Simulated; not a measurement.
1,2-elimination

Start structure (CH₇AlN₂, closed shell), relaxed at PBE0-D4/def2-TZVP:

```tsv
atom	x (Å)	y (Å)	z (Å)
Al1	0.1301	-0.1022	-0.1441
N2	1.4671	0.7776	-0.9077
N3	-0.1412	-1.7924	-0.6068
H4	0.3954	-2.3174	-1.2772
C5	-1.0169	0.7743	1.1657
H6	2.0996	0.4109	-1.5993
H7	1.6989	1.7359	-0.7052
H8	-0.8730	-2.3690	-0.2262
H9	-1.6656	1.5172	0.6913
H10	-0.4311	1.3023	1.9238
H11	-1.6636	0.0627	1.6858
```

The step: CH₇AlN₂ ([CH3][Al]([NH2])[NH2]) → CH₄AlN ([CH3][Al][NH]) + NH₃ (still joined by a long Al–N bond); bonds formed: N2–H4; bonds broken: N3–H4; bonds weakened to dative contacts: Al1–N2. Program: an electronic-structure code. Basis: def2-TZVPP and def2-QZVPP. Cores are frozen in the correlated methods. Extrapolation: Hartree–Fock as exp(−7.88 √X), correlation as X^−2.97. Energies below are by CCSD(T) at an estimated basis limit (MP2 extrapolated from triple and quadruple zeta, plus CCSD(T) − MP2 in triple zeta).

Question: What are the electronic barrier and the energy of the step, from the start structure to the end structure? (To be estimated.)

Answer: By the calculation: Barrier 57.88 kcal/mol; step energy 53.19 kcal/mol (uphill); reverse barrier, their difference, 4.70 kcal/mol. Barrier and step energy count from the start structure, the reverse barrier from the end structure.

The saddle point: One imaginary mode of 992i cm⁻¹.
```json
{"pair": "N2–H4", "start (Å)": "3.30", "saddle (Å)": "1.18", "end (Å)": "1.04"}
{"pair": "Al1–N2", "start (Å)": "1.77", "saddle (Å)": "1.96", "end (Å)": "2.02"}
{"pair": "N3–H4", "start (Å)": "1.01", "saddle (Å)": "1.50", "end (Å)": "2.07"}
```

Zero-point energy (harmonic, PBE0-D4): ZPE is 54.30 kcal/mol at the start and 52.81 kcal/mol at the saddle, so the barrier goes from 57.88 to 56.40 kcal/mol.

T1 diagnostic: at most 0.018.

Labels in which every atom is bracketed show which atoms are joined, not bond orders.

For scale, one of the runs: CCSD(T)/def2-TZVPP, 233 basis functions, launched by `dft run in.yaml --threads 4 --pin off --events-out ev --progress --plain --max-ram 9574MiB`. Hardware: 4 CPU threads of an Intel Xeon, shared host. Wall time 88 s; peak host memory 4.1 GiB.
